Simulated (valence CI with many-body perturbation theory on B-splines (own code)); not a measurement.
## Missing levels of Cm⁶⁵⁺

Level of theory: relativistic CI+MBPT: three valence electrons over a frozen Dirac-Fock core [Ar] 3d10, radial functions for each j: 11 s, 11 p, 9 d, 7 f, 5 g, 2 h, 1 i, with the one-electron correlation potential Σ1, the two-electron term Σ2, the three-electron term Σ3, Breit, model QED; selected CI, second order for the rest (own B-spline code, finite nucleus).

The last digits are not significant, and no measured levels were compared; by estimate large intervals hold to a few tenths of a per cent, small ones and those within an open d or f shell to about a per cent.

```
                     Level  E (eV)
        (4s^2 4p1/2) J=1/2    0.00
        (4s 4p1/2^2) J=1/2  160.08
        (4s^2 4p3/2) J=3/2  399.10
(4s 4p1/2 4p3/2) J=3/2 [a]       ?
    (4s 4p1/2 4p3/2) J=5/2  551.11
(4s 4p1/2 4p3/2) J=3/2 [b]  567.83
    (4s 4p1/2 4p3/2) J=1/2  570.42
        (4s^2 4d3/2) J=3/2       ?
        (4s^2 4d5/2) J=5/2       ?
     (4p1/2^2 4p3/2) J=3/2  726.87
(4s 4p1/2 4d3/2) J=3/2 [a]       ?
    (4s 4p1/2 4d3/2) J=5/2       ?
    (4s 4p1/2 4d3/2) J=1/2  800.96
(4s 4p1/2 4d3/2) J=3/2 [b]  804.54
(4s 4p1/2 4d5/2) J=5/2 [a]  861.87
    (4s 4p1/2 4d5/2) J=7/2  871.66
(4s 4p1/2 4d5/2) J=5/2 [b]  880.20
    (4s 4p1/2 4d5/2) J=3/2  882.53
        (4s 4p3/2^2) J=5/2       ?
     (4p1/2^2 4d3/2) J=3/2  953.68
```

Levels are named by their leading jj configuration (3d3/2^4 stands for four electrons in 3d with j = 3/2), which in mixed levels can hold well under half, so a name can repeat and another be missing. Letters in brackets count levels of one name in rising energy.

(1) The levels stand in rising order. What does the calculation give for the missing energies?

Results:

(1) (4s 4p1/2 4p3/2) J=3/2 [a] 538.26; (4s^2 4d3/2) J=3/2 643.05; (4s^2 4d5/2) J=5/2 720.82; (4s 4p1/2 4d3/2) J=3/2 [a] 769.90; (4s 4p1/2 4d3/2) J=5/2 782.12; (4s 4p3/2^2) J=5/2 944.49.

The run behind this needed 1.9 min of wall time on one thread of AMD EPYC 7B13 (Zen 3). The host was shared with other jobs, which can slow a run.
